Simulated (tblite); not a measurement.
Parent: `[CH3:1][CH2:2][n:3]1[n:4][n:5][cH:6][c:7]1[CH3:8]` with C1–C2–N3–N4 -93°, C5H9N3.

Structures optimised with GFN2-xTB, isolated species. One conformer each, not checked by frequencies here.

| coordinate of the parent | value |
| --- | --- |
| C1–C2 | 1.527 Å |
| C2–N3 | 1.436 Å |
| N3–N4 | 1.331 Å |
| N4–N5 | 1.278 Å |
| N5–C6 | 1.345 Å |
| C6–C7 | 1.380 Å |
| C7–C8 | 1.482 Å |
| N3–C7 | 1.358 Å |
| C1–C2–N3 | 111.4° |
| C2–N3–N4 | 120.9° |
| C2–N3–C7 | 129.1° |
| N4–N3–C7 | 110.0° |
| N3–N4–N5 | 108.9° |
| N4–N5–C6 | 109.1° |
| N5–C6–C7 | 108.4° |
| C6–C7–C8 | 132.2° |
| N3–C7–C6 | 103.5° |
| N3–C7–C8 | 124.3° |

Task: How does the shared frame change in `[CH3:1][CH2:2][n:3]1[n:4][n:5][c:6]([CH3:7])[c:8]1[CH3:9]` with C1–C2–N3–N4 -88°, C6H11N3? Atoms pair as C1 = C1, C2 = C2, N3 = N3, N4 = N4, N5 = N5, C6 = C6, C7 = C8, C8 = C9 (parent first).

Result: 
| parent | relative | value in the relative | change |
| --- | --- | --- | --- |
| C1–C2 | C1–C2 | 1.527 Å | 0.000 |
| C2–N3 | C2–N3 | 1.437 Å | +0.001 |
| N3–N4 | N3–N4 | 1.330 Å | -0.001 |
| N4–N5 | N4–N5 | 1.279 Å | +0.001 |
| N5–C6 | N5–C6 | 1.349 Å | +0.004 |
| C6–C7 | C6–C8 | 1.385 Å | +0.005 |
| C7–C8 | C8–C9 | 1.483 Å | +0.001 |
| N3–C7 | N3–C8 | 1.358 Å | 0.000 |
| C1–C2–N3 | C1–C2–N3 | 111.1° | -0.3 |
| C2–N3–N4 | C2–N3–N4 | 121.0° | +0.1 |
| C2–N3–C7 | C2–N3–C8 | 129.0° | -0.1 |
| N4–N3–C7 | N4–N3–C8 | 110.0° | 0.0 |
| N3–N4–N5 | N3–N4–N5 | 108.9° | 0.0 |
| N4–N5–C6 | N4–N5–C6 | 109.6° | +0.5 |
| N5–C6–C7 | N5–C6–C8 | 107.7° | -0.7 |
| C6–C7–C8 | C6–C8–C9 | 131.8° | -0.4 |
| N3–C7–C6 | N3–C8–C6 | 103.9° | +0.4 |
| N3–C7–C8 | N3–C8–C9 | 124.2° | -0.1 |

Of the parent's bonds, N5–C6 and C6–C7 change most and about equally (+0.004 to +0.005 Å). Bonds of the relative outside the shared frame: C6–C7 1.486 Å. Point group C1 → C1.

Task: How does the shared frame change in `[CH3:1][CH2:2][n:3]1[n:4][n:5][cH:6][c:7]1[C:8]([F:9])([F:10])[F:11]` with C1–C2–N3–N4 -89°, C5H6F3N3? Atoms pair as C1 = C1, C2 = C2, N3 = N3, N4 = N4, N5 = N5, C6 = C6, C7 = C7, C8 = C8 (parent first).

Result: 
```tsv
parent	relative	value in the relative	change
C1–C2	C1–C2	1.526 Å	-0.001
C2–N3	C2–N3	1.440 Å	+0.004
N3–N4	N3–N4	1.318 Å	-0.013
N4–N5	N4–N5	1.278 Å	0.000
N5–C6	N5–C6	1.341 Å	-0.004
C6–C7	C6–C7	1.383 Å	+0.003
C7–C8	C7–C8	1.482 Å	0.000
N3–C7	N3–C7	1.361 Å	+0.003
C1–C2–N3	C1–C2–N3	110.9°	-0.5
C2–N3–N4	C2–N3–N4	121.2°	+0.3
C2–N3–C7	C2–N3–C7	129.6°	+0.5
N4–N3–C7	N4–N3–C7	109.2°	-0.8
N3–N4–N5	N3–N4–N5	109.7°	+0.8
N4–N5–C6	N4–N5–C6	109.3°	+0.2
N5–C6–C7	N5–C6–C7	107.6°	-0.8
C6–C7–C8	C6–C7–C8	131.0°	-1.2
N3–C7–C6	N3–C7–C6	104.3°	+0.8
N3–C7–C8	N3–C7–C8	124.7°	+0.4
```

Of the parent's bonds, N3–N4 changes most (-0.013 Å). Bonds of the relative outside the shared frame: C8–F9 1.348, C8–F10 1.335, C8–F11 1.348 Å. Point group C1 → C1.

Task: How does the shared frame change in `[CH3:1][CH2:2][n:3]1[n:4][n:5][c:6]([SiH3:7])[c:8]1[CH3:9]` with C1–C2–N3–N4 94°, C5H11N3Si? Atoms pair as C1 = C1, C2 = C2, N3 = N3, N4 = N4, N5 = N5, C6 = C6, C7 = C8, C8 = C9 (parent first).

Result: 
```tsv
parent	relative	value in the relative	change
C1–C2	C1–C2	1.527 Å	0.000
C2–N3	C2–N3	1.436 Å	0.000
N3–N4	N3–N4	1.334 Å	+0.003
N4–N5	N4–N5	1.275 Å	-0.003
N5–C6	N5–C6	1.357 Å	+0.012
C6–C7	C6–C8	1.386 Å	+0.006
C7–C8	C8–C9	1.481 Å	-0.001
N3–C7	N3–C8	1.356 Å	-0.002
C1–C2–N3	C1–C2–N3	111.3°	-0.1
C2–N3–N4	C2–N3–N4	121.1°	+0.2
C2–N3–C7	C2–N3–C8	129.2°	+0.1
N4–N3–C7	N4–N3–C8	109.7°	-0.3
N3–N4–N5	N3–N4–N5	108.8°	-0.1
N4–N5–C6	N4–N5–C6	110.0°	+0.9
N5–C6–C7	N5–C6–C8	107.0°	-1.4
C6–C7–C8	C6–C8–C9	131.5°	-0.7
N3–C7–C6	N3–C8–C6	104.5°	+1.0
N3–C7–C8	N3–C8–C9	124.0°	-0.3
```

Of the parent's bonds, N5–C6 changes most (+0.012 Å). Bonds of the relative outside the shared frame: C6–Si7 1.869 Å. Point group C1 → C1.

All values are computed, not measured.

Run time: one of the runs behind this, the GFN2-xTB geometry optimisation (20 atoms in its input), took 0.3 s of wall time on one thread of Intel Xeon Platinum 8488C, with a peak memory of 0.18 GiB. The host was shared, so the time is rough.
